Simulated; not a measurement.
PBE against PBE0 for OV. Each level is taken at its own relaxed geometries (where no basis is named, def2-TZVP; DFT functionals carry a dispersion term only where D3 is named; B3LYP without a tag has the VWN-RPA local term).

The structure compared is the lowest at PBE0 among those that both levels reach and that pass the checks made (modes over 15 cm⁻¹, clear bonding, no singlet with degenerate open orbitals and, where defined, T1 under 0.022 for singlets or 0.03 for open shells and <S²> within 0.1 of the pure value). Its geometry at PBE:

```xyz
2

V      0.0698    -0.0632    -0.7865
O     -0.0698     0.0632     0.7865
```
Charge 0, spin multiplicity 4.

| quantity | B3LYP/6-31G* | LDA/6-31G* | PBE | r2SCAN | B3LYP (VWN5) | PBE0 |
|---|---|---|---|---|---|---|
| sextet above quartet (kcal/mol) | 68.6 | - | 77.6 | 65.4 | 63.3 | ? |
| mean O–V bond of the quartet (Å) | 1.571 | 1.558 | 1.584 | 1.581 | 1.580 | ? |
| highest mode of the quartet (cm⁻¹) | 1106 | 1125 | 1029 | 1036 | 1048 | ? |

Q: Estimate the withheld PBE0 values from the levels shown.

A: 
- sextet above quartet (kcal/mol), PBE0: 60.8
- mean O–V bond of the quartet (Å), PBE0: 1.568
- highest mode of the quartet (cm⁻¹), PBE0: 1070

PBE − PBE0: sextet above quartet (kcal/mol) +16.8; mean O–V bond of the quartet (Å) +0.017; highest mode of the quartet (cm⁻¹) -41.

A dash: that level gave no like point that passes the checks.

Energy differences are electronic, without zero-point terms. Open shells are unrestricted. Multiplicity 2 is left out (<S²> = 1.775 at PBE0). The multiplicity alone is fixed; the levels may sit in different spatial states. CCSD(T) was run as well and its T1 diagnostic is 0.054 or more at all its ends: a warning sign that the checks above can't see in DFT.

PBE0 is itself an approximate functional, so these are differences between two approximations. Differences are taken before rounding.
Like structures have the same bonds, angles within 12° and torsions within 30°; open shells and d-metal species must also agree within 0.045 Å and 12 % in the top mode, and such a diatomic may not be both longer by over 0.015 Å and stiffer by over 3 % at one level, to screen out the grossest mismatches of electronic state.
Bonds are judged by distance (1.2 times the sum of covalent radii, 1.32 for bridging hydrogen, 1.5 where pieces are held stiffly; atoms across a flat four-ring of two O, N, S or halogen bridges, and doubly bridged s-block atoms, are not joined).
